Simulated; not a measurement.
C₂H₃AgOS⁺, that is Ag(CO)(SMe) with one electron fewer. The state is a doublet with charge 1. Geometry PBE0-D4/def2-SVP.

Cartesian coordinates in Å:
```
Ag -0.853 -0.434 1.150
C -0.832 -1.574 2.917
O -0.819 -2.181 3.857
S -0.981 0.901 -0.860
C 0.623 0.836 -1.651
H 0.880 -0.211 -1.882
H 1.390 1.229 -0.962
H 0.591 1.435 -2.570
```

In the def2 sets Ag takes a core potential; there is no spin–orbit coupling. No other spin state of charge 1 was run.

(1) Estimate the α-spin orbital energies around the gap (eV) with PBE-D4/def2-TZVP, PBE0-D4/def2-TZVP.

Answers

(1) 
```json
{"orbital": "HOMO−5", "PBE-D4/def2-TZVP": "-13.74", "PBE0-D4/def2-TZVP": "-15.37"}
{"orbital": "HOMO−4", "PBE-D4/def2-TZVP": "-13.52", "PBE0-D4/def2-TZVP": "-15.36"}
{"orbital": "HOMO−3", "PBE-D4/def2-TZVP": "-13.52", "PBE0-D4/def2-TZVP": "-15.34"}
{"orbital": "HOMO−2", "PBE-D4/def2-TZVP": "-13.15", "PBE0-D4/def2-TZVP": "-14.64"}
{"orbital": "HOMO−1", "PBE-D4/def2-TZVP": "-12.14", "PBE0-D4/def2-TZVP": "-13.53"}
{"orbital": "HOMO", "PBE-D4/def2-TZVP": "-11.75", "PBE0-D4/def2-TZVP": "-12.93"}
{"orbital": "LUMO", "PBE-D4/def2-TZVP": "-7.58", "PBE0-D4/def2-TZVP": "-6.49"}
{"orbital": "LUMO+1", "PBE-D4/def2-TZVP": "-7.54", "PBE0-D4/def2-TZVP": "-6.43"}
{"orbital": "LUMO+2", "PBE-D4/def2-TZVP": "-6.32", "PBE0-D4/def2-TZVP": "-5.33"}
{"orbital": "LUMO+3", "PBE-D4/def2-TZVP": "-5.35", "PBE0-D4/def2-TZVP": "-4.31"}
{"orbital": "LUMO+4", "PBE-D4/def2-TZVP": "-4.47", "PBE0-D4/def2-TZVP": "-3.60"}
{"orbital": "LUMO+5", "PBE-D4/def2-TZVP": "-3.72", "PBE0-D4/def2-TZVP": "-2.70"}
{"orbital": "β HOMO", "PBE-D4/def2-TZVP": "-11.56", "PBE0-D4/def2-TZVP": "-12.68"}
{"orbital": "β LUMO", "PBE-D4/def2-TZVP": "-10.57", "PBE0-D4/def2-TZVP": "-9.38"}
```

Wall times with 8 atoms in the input: PBE-D4/def2-TZVP single point, 2.9 s; PBE0-D4/def2-TZVP single point, 4.4 s. They ran on 4 threads of Arm Neoverse V2. Launch command: `dft run in.yaml --threads 4 --pin off --events-out ev --progress --plain --max-ram 3916MiB`. The times give a sense of scale, and aren't a controlled comparison. The hosts were shared, so the times are rough. The program was a development build.
